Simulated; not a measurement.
The phosphorus ion P+, 14 electrons, occupied as [Ne] 3s2 4p2 (not the ground configuration).

Method: scalar-relativistic Kohn-Sham, AM05, spin-unpolarised, spherical densities, finite nucleus; Fermi nuclear charge, rms radius 3.1889 fm; computed with a radial shooting solver on a logarithmic mesh with Libxc functionals.

Energy parts (Ry):
total: -679.10074
kinetic: 680.86625
electron-nucleus: -1599.78427
Hartree: 282.38549
exchange-correlation: -42.56821

Orbitals (lengths in bohr, moments of r in powers of bohr; r(90%) holds 90 % of the orbital's charge):
| orbital | occ. | eigenvalue (Ry) | <1/r> | r(90%) | <r> |
|---|---|---|---|---|---|
| 1s | 2 | -154.5614 | 14.61 | 0.186 | 0.1038 |
| 2s | 2 | -14.57766 | 2.821 | 0.816 | 0.5198 |
| 2p | 6 | -10.98334 | 2.715 | 0.809 | 0.4839 |
| 3s | 2 | -2.43720 | 0.8137 | 2.51 | 1.691 |
| 3p | 0 | -1.69903 | 0.7174 | 2.86 | 1.888 |
| 3d | 0 | -0.75116 | 0.4949 | 4.10 | 2.526 |
| 4s | 0 | -0.65391 | 0.3046 | 6.17 | 4.337 |
| 4p | 2 | -0.48529 | 0.2685 | 7.05 | 4.936 |
| 4f | 0 | -0.15777 | 0.1618 | 10.7 | 7.137 |

The highest occupied level is 4p at -6.603 eV. The configuration is held as typed, so some empty levels lie below it. Summed over all electrons, <r^2> = 63.65 bohr^2, which gives a Langevin (diamagnetic) susceptibility term of -50.4 x 10^-6 cm^3/mol.

Time and hardware: the run behind this needed 0.04 s (wall time) on one thread (processor not recorded).
